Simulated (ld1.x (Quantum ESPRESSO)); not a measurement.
Fr (Z = 87), PAW: configuration errors across variants

Fr, PAW, made with ld1.x (Quantum ESPRESSO) 7.5 (PBEsol, scalar-relativistic). Core [Xe] 4f14 5d10 6s2, reference 6p6 6d0 7s0.75 7p0.25. Waves: 7s (bound): rcut 4.05, rcutus 4.45 bohr; 7s channel at 1.45 Ry: rcut 4.05, rcutus 4.45 bohr; 6p (bound): rcut 3.25, rcutus 3.40 bohr; 7p (bound): rcut 3.25, rcutus 3.40 bohr; 6d (bound, empty): rcut 3.40, rcutus 4.70 bohr; 6d channel at 0.85 Ry: rcut 3.40, rcutus 4.70 bohr; 5f channel at 0.25 Ry: rcut 3.20, rcutus 4.45 bohr. Local part: all-electron potential smoothed inside 4.55 bohr (lloc = -1). Core correction: Bessel-smoothed model core inside 2.90 bohr. Augmentation charge: BESSEL, radius 2.90 bohr.

All-electron excitation energies from the reference (eV): (1) 6p6 6d0 7s1 7p0 -0.397; (2) 6p6 6d0 7s0 7p0 3.574; (3) 6p6 6d0 7s0 7p1 1.196; (4) 6p6 6d1 7s0 7p0 1.524.

The overlap operator is not positive definite (basis up to 400 Ry) in “base”, “core correction a·sin(br)/r model core, default radius (ld1.x builds one for every PAW set, though the input has nlcc=.false.)”, “core correction Bessel-smoothed model core inside 1.46 bohr”, “core correction Bessel-smoothed model core inside 1.76 bohr”, “core correction Bessel-smoothed model core inside 2.08 bohr”, “core correction Bessel-smoothed model core inside 3.40 bohr”, “core correction Bessel-smoothed model core inside 3.78 bohr”, “core correction Bessel-smoothed model core inside 3.96 bohr”. Such files are unfit for use, however small their errors in these radial tests.

Tests that are not counted but printed errors over 1 eV. “base”: 6p5 6d0 7s1 7p0 (solver errors, printed error -171 eV). “core correction a·sin(br)/r model core, default radius (ld1.x builds one for every PAW set, though the input has nlcc=.false.)”: 6p5 6d0 7s1 7p0 (solver errors, printed error -171 eV). “core correction Bessel-smoothed model core inside 1.46 bohr”: 6p5 6d0 7s1 7p0 (solver errors, printed error -171 eV). “core correction Bessel-smoothed model core inside 1.76 bohr”: 6p5 6d0 7s1 7p0 (solver errors, printed error -171 eV). “core correction Bessel-smoothed model core inside 2.08 bohr”: 6p5 6d0 7s1 7p0 (solver errors, printed error -171 eV).

The file “base” misses its own reference levels by 0.8 eV. The file “core correction a·sin(br)/r model core, default radius (ld1.x builds one for every PAW set, though the input has nlcc=.false.)” misses its own reference levels by 0.8 eV. The file “core correction Bessel-smoothed model core inside 1.46 bohr” misses its own reference levels by 0.8 eV. The file “core correction Bessel-smoothed model core inside 1.76 bohr” misses its own reference levels by 0.8 eV. The file “core correction Bessel-smoothed model core inside 2.08 bohr” misses its own reference levels by 0.8 eV. The file “core correction Bessel-smoothed model core inside 3.40 bohr” misses its own reference levels by 0.8 eV. The file “core correction Bessel-smoothed model core inside 3.78 bohr” misses its own reference levels by 0.8 eV. The file “core correction Bessel-smoothed model core inside 3.96 bohr” misses its own reference levels by 0.8 eV.

Errors AE − PS in meV (a dash: test not solved or not reliable):

```csv
change,(1),(2),(3),(4),bound ghosts
base,+9.6,-268,-267,-268,not determined (overlap not positive)
"core correction a·sin(br)/r model core, default radius (ld1.x builds one for every PAW set, though the input has nlcc=.false.)",+6.1,-258,-257,-259,not determined (overlap not positive)
core correction Bessel-smoothed model core inside 1.46 bohr,+13,-279,-278,-280,not determined (overlap not positive)
core correction Bessel-smoothed model core inside 1.76 bohr,+13,-278,-277,-279,not determined (overlap not positive)
core correction Bessel-smoothed model core inside 2.08 bohr,+12,-276,-275,-277,not determined (overlap not positive)
core correction Bessel-smoothed model core inside 3.40 bohr,+7.9,-262,-261,-263,not determined (overlap not positive)
core correction Bessel-smoothed model core inside 3.78 bohr,+7.0,-260,-259,-261,not determined (overlap not positive)
core correction Bessel-smoothed model core inside 3.96 bohr,+6.7,-259,-258,-260,not determined (overlap not positive)
```

Task: Give the same row for: core correction Bessel-smoothed model core inside 2.64 bohr.

Result: +11, -271, -270, -272; bound ghosts: not determined (overlap not positive). Not counted: 6p5 6d0 7s1 7p0 (solver errors, printed error -171 eV). Its overlap operator is not positive definite in a basis up to 400 Ry (lowest eigenvalue s -0.73), so the file is unfit for use: the generalised eigenproblem breaks down once the basis is large enough, and its test numbers describe a broken file.

Run times: 9 timed runs behind this took 3.5 to 6.5 s of wall time each (median 6 s), on one thread (processor not recorded).
